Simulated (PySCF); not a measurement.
BP86 on At²⁺ (astatine, charge +2)

Configuration: [Xe] 4f14 5d10 6s2 6p3, high-spin 4S determinant. All numbers are calculated (PySCF 2.14, the spin-free X2C one-electron Hamiltonian (Gaussian nucleus), in aug-cc-pwCVTZ-DK3 with one added diffuse shell each of s, d, f type (12s10p9d6f1g, 138 functions)).

```json
{
 "Total energy": "-22872.82 hartree",
 "One-electron energy": "-31154.86 hartree",
 "Hartree (Coulomb) energy": "8706.02 hartree",
 "Exchange-correlation energy": "-423.98 hartree",
 "⟨S²⟩": "3.7510",
 "⟨L²⟩": "0.000",
 "Sum of ⟨r⟩": "45.24 bohr",
 "Sum of ⟨r²⟩": "54.12 bohr²",
 "Langevin diamagnetic susceptibility": "-42.9 ×10⁻⁶ cm³/mol"
}
```

```tsv
shell	electrons	mean orbital energy (eV)	rms radius, mean of both spins (bohr)
1s α	1	-95481.7	0.0172
1s β	1	-95481.7	0.0172
2s α	1	-17326.0	0.0694
2s β	1	-17326.0	0.0694
2p α	3	-14834.1	0.0644
2p β	3	-14834.0	0.0644
3s α	1	-4244.4	0.177
3s β	1	-4244.4	0.177
3p α	3	-3532.9	0.181
3p β	3	-3532.8	0.181
3d α	5	-2799.3	0.165
3d β	5	-2799.2	0.165
4s α	1	-1014.4	0.386
4s β	1	-1014.3	0.386
4p α	3	-779.56	0.413
4p β	3	-779.49	0.413
4d α	5	-506.83	0.437
4d β	5	-506.75	0.437
4f α	7	-213.79	0.455
4f β	7	-213.70	0.455
5s α	1	-204.79	0.835
5s β	1	-204.60	0.835
5p α	3	-136.57	0.947
5p β	3	-136.38	0.947
5d α	5	-58.653	1.20
5d β	5	-58.219	1.20
6s α	1	-38.009	2.00
6s β	1	-36.054	2.00
6p α	3	-24.157	2.47
```

Spin-orbit coupling, which splits the p, d and f shells strongly at this Z, is absent. Spin-orbit coupling is strong in this species (close to jj coupling), so the high-spin LS determinant is a model state, not a physical level.

Densities and radii are taken from the X2C orbitals without a picture-change correction, which distorts them close to the nucleus.
